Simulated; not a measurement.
Consider the formal exchange of groups at a Te–C bond: `[CH3][AlH][CH2][TeH]` + `C#CN` → `NC#C[TeH]` + `[CH3][AlH][CH3]`.

Program: an electronic-structure code. Geometries: PBE0-D4/def2-TZVP. ΔE: electronic, gas phase. CCSD(T)/CBS adds triple-zeta CCSD(T) − MP2 to the extrapolated MP2 energy (def2 sets, frozen cores). This one scheme is used for every species. def2 core potentials past Kr. For Te outer-core shells are correlated without core-valence functions, which leaves a few kJ/mol of doubt a bond. Each species was taken in one conformer, which may not be the lowest. Close contacts that the SMILES don't draw, and that count in the energies: Te···Al 2.86 Å in `[CH3][AlH][CH2][TeH]`.

| species | SCS-MP2/def2-TZVPP energy (Eh) |
| --- | --- |
| `[CH3][AlH][CH2][TeH]` | -589.63192 |
| `C#CN` | -132.41583 |
| `NC#C[TeH]` | -399.81764 |
| `[CH3][AlH][CH3]` | -322.22794 |

Problem. Work out ΔE.

Solution. ΔE = (-399.81764) + (-322.22794) − (-589.63192) − (-132.41583) = 0.00217 Eh = +1.4 kcal/mol. CCSD(T)/CBS gives +3.7 kcal/mol.

Largest T1 diagnostic among the species: 0.013.

In def2-TZVPP, CCSD(T) changes the Hartree–Fock value by +4.0 kcal/mol (the triples alone add +0.8 kcal/mol) and MP2 changes it by +4.1 kcal/mol. The D4 term adds +1.8 kcal/mol with B3LYP and +1.0 kcal/mol with PBE0; it sums over pairs of atoms, weighted by their polarisabilities, and B3LYP, whose exchange is more repulsive, gets the larger term.

B3LYP here is the variant with VWN-RPA as its local correlation; programs differ in this.

Wall-clock times of runs on species here (6 to 11 atoms): PBE0-D4/def2-TZVPP single point (4 runs), 0.6 to 3.4 s each on 2 to 4 threads; PBE0-D4/def2-TZVP vibrational analysis (3 runs), 15 s to 1.9 min each on 2 threads. The processor was Arm Neoverse V1 (where recorded). Some hosts were shared, so the times are rough. The program was a development build.
